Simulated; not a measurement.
Frontier orbitals of C2H5PSi, SMILES `C#C[SiH2]P`.

```tsv
atom	x (Å)	y (Å)	z (Å)
C1	0.820	-1.827	-1.565
C2	0.703	-0.857	-0.858
Si3	0.476	0.596	0.220
P4	-1.738	0.931	0.465
H5	0.928	-2.683	-2.192
H6	1.059	1.790	-0.442
H7	1.188	0.352	1.499
H8	-1.886	-0.168	1.353
H9	-1.550	1.866	1.521
```

Charge 0, multiplicity 1. Geometry: relaxed with PBE0-D4/def2-TZVP. It is one conformer, not always the lowest. Basis def2-TZVPP.

```json
{"functional": "PBE", "HOMO (eV)": "-6.53", "LUMO (eV)": "-1.30", "gap (eV)": "5.23"}
{"functional": "PBE0", "HOMO (eV)": "-7.62", "LUMO (eV)": "-0.39", "gap (eV)": "7.23"}
{"functional": "r2SCANh", "HOMO (eV)": "-7.16", "LUMO (eV)": "-0.73", "gap (eV)": "6.43"}
{"functional": "HSE06 (plane-wave form)", "HOMO (eV)": "-7.23", "LUMO (eV)": "-0.77", "gap (eV)": "6.46"}
{"functional": "CAM-B3LYP", "HOMO (eV)": "-8.88", "LUMO (eV)": "0.70", "gap (eV)": "9.58"}
{"functional": "ωB97M-V", "HOMO (eV)": "-9.70", "LUMO (eV)": "1.51", "gap (eV)": "11.21"}
{"functional": "HF", "HOMO (eV)": "-10.09", "LUMO (eV)": "2.95", "gap (eV)": "13.04"}
```

Against PBE, PBE0 changes HOMO and LUMO by −1.10 and +0.91 eV, ωB97M-V by −3.18 and +2.81 eV. A gap of 5.22 eV thus becomes 11.21 eV for the same molecule, so an orbital gap means little without its functional. A positive LUMO is unbound and depends on the basis.

Wall times of runs on this molecule (9 atoms): PBE0-D4/def2-TZVPP single point, 4.2 s; B97M-V/def2-TZVPP single point, 15 s; wB97M-V/def2-TZVPP single point, 15 s; PBE0-D4/def2-TZVP relaxation, 33 s; PBE0-D4/def2-TZVP vibrational analysis, 2.7 min. They ran on 2 threads of Arm Neoverse V1. The hosts were shared with other jobs. The program was a development build.
